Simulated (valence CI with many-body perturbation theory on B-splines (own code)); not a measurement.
Values are calculated unless marked as measured or tabulated.
# Sensitivity of CI+MBPT for Tc XXIX

Method: valence CI with perturbative core correlation (CI+MBPT): five valence electrons over a frozen Dirac-Fock core [Ne], radial functions for each j: 6 s, 6 p, 5 d, 3 f, 1 g, with the one-electron correlation potential Σ1 (screened to all orders), the two-electron term Σ2, the three-electron term Σ3, Breit, model QED; selected single and double excitations, second order for the rest, scaled by the run's own slope (own B-spline code, finite nucleus).

The last digits are not significant, and no measured levels were compared; by estimate large intervals hold to a few tenths of a per cent, small ones and those within an open d or f shell to about a per cent. Among the levels kept, up to 1200 cm⁻¹ of a level comes from second order outside the variational space, and about a tenth of that is noise between levels of different J, which matters for small intervals.

The reference run has the lowest level (3s^2 3p1/2^2 3p3/2) J=3/2 and an ionisation energy of 1546.43 eV. Its largest variational space holds 9999 state functions.

Levels are named by their leading jj configuration (3d3/2^4 stands for four electrons in 3d with j = 3/2), which in mixed levels can hold well under half, so a name can repeat and another be missing.

Changed runs:
A. hole-hole ladder in Σ2 on → off
B. size limit of the variational space 10000 → 1500; second order for the rest on → off
C. orbitals per symmetry with explicit Σ2 and valence Breit (the others get mean screening factors) 5 → 7; QED terms on → off
D. correlating orbitals by l 3 3 3 2 1 → 2 2 1 1 0; natural orbitals for correlation on → off (bad on purpose)

Excitation energies of the reference run in cm⁻¹, and shifts in cm⁻¹:

| Level | Reference | A | B | C | D |
| --- | --- | --- | --- | --- | --- |
| (3s^2 3p1/2 3p3/2^2) J=3/2 | 176858 | -23 | -1.0 | -391 | -123 |
| (3s^2 3p1/2 3p3/2^2) J=5/2 | 223017 | +5.2 | +213 | -409 | +583 |
| (3s^2 3p1/2 3p3/2^2) J=1/2 | 282382 | +43 | -874 | -387 | +958 |
| (3s^2 3p3/2^3) J=3/2 | 459139 | +8.2 | +149 | -793 | +547 |
| (3s 3p1/2^2 3p3/2^2) J=5/2 | 762918 | -1.8 | +2534 | +3765 | -1046 |
| (3s 3p1/2^2 3p3/2^2) J=3/2 | 846199 | -55 | +2251 | +2608 | -423 |
| (3s 3p1/2^2 3p3/2^2) J=1/2 | 879189 | +29 | +300 | +3645 | -365 |
| (3s^2 3p1/2^2 3d3/2) J=3/2 | 928513 | -178 | +2510 | +1660 | +44 |
| (3s^2 3p1/2^2 3d5/2) J=5/2 | 990627 | -261 | +3288 | +507 | +682 |
| (3s 3p1/2 3p3/2^3) J=3/2 | 997274 | -39 | +2360 | +2560 | +14 |
| (3s 3p1/2 3p3/2^3) J=5/2 | 1032800 | -23 | +2951 | +2479 | -134 |
| (3s^2 3p1/2 3p3/2 3d3/2) J=3/2 | 1056030 | -194 | +2742 | +801 | -98 |
| Ionisation energy (eV) | 1546.43 | -0.034 | -0.31 | +0.0097 | -0.33 |

Timing: 5 timed runs behind this took 8.7 to 21 s of wall time each (median 21 s), on one thread of Arm Neoverse V1. The hosts were shared, so the times are rough.
